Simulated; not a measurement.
Values are calculated unless marked as measured or tabulated.
Species: the neptunium ion Np+. Configuration: [Hg] 5f4 6p5.5 6d1.5 7s1 (fractional occupations, a model configuration). Code: a radial shooting solver on a logarithmic mesh with Libxc functionals. Model: Dirac Kohn-Sham, revPBE, spin-unpolarised, spherical densities, point nucleus; open shells fill j = l - 1/2 first. Some entries of the table are withheld. Estimate them.

orbital,occ.,eigenvalue (hartree),r(max) (bohr),<r^2> (bohr^2)
1s1/2,2,-4371.270,0.007950,0.0002533
2s1/2,2,-819.9145,0.04771,0.003728
2p1/2,2,-790.6044,0.03397,0.002565
2p3/2,4,-642.0637,0.04304,0.003729
3s1/2,2,-207.9020,0.1348,0.02413
3p1/2,2,-194.6404,0.1247,0.02167
3p3/2,4,-160.3138,0.1427,0.02778
3d3/2,4,-139.5249,0.1097,0.02082
3d5/2,6,-132.6075,0.1144,0.02244
4s1/2,2,(1),0.2998,0.1117
4p1/2,2,-47.54692,0.2958,0.1113
4p3/2,4,-38.54908,0.3305,0.1386
4d3/2,4,-29.08399,0.3181,0.1377
4d5/2,6,-27.43584,0.3281,0.1463
4f5/2,6,-14.99230,0.2784,0.1392
4f7/2,8,-14.55878,0.2828,0.1434
5s1/2,2,-12.16297,0.6216,0.4774
5p1/2,2,-9.82619,0.6392,0.5181
5p3/2,4,-7.67154,0.7111,0.6453
5d3/2,4,-4.26271,0.7666,0.8144
5d5/2,6,-3.94232,0.7900,0.8690
6s1/2,2,-2.07276,1.320,2.310
6p1/2,2,-1.39336,1.439,2.897
6p3/2,3.5,-1.03887,1.633,3.818
5f5/2,4,-0.41718,(2),2.327
5f7/2,0,-0.38140,(3),2.486
7s1/2,1,-0.35034,3.251,15.15
6d3/2,1.5,-0.31324,2.221,9.066
6d5/2,0,-0.28954,2.327,10.03

Answer. 
(1) 4s1/2 eigenvalue (hartree): -53.53030
(2) 5f5/2 r(max) (bohr): 1.010
(3) 5f7/2 r(max) (bohr): 1.030

Time and hardware: the run behind this took 0.23 s of wall time on one thread (processor not recorded).
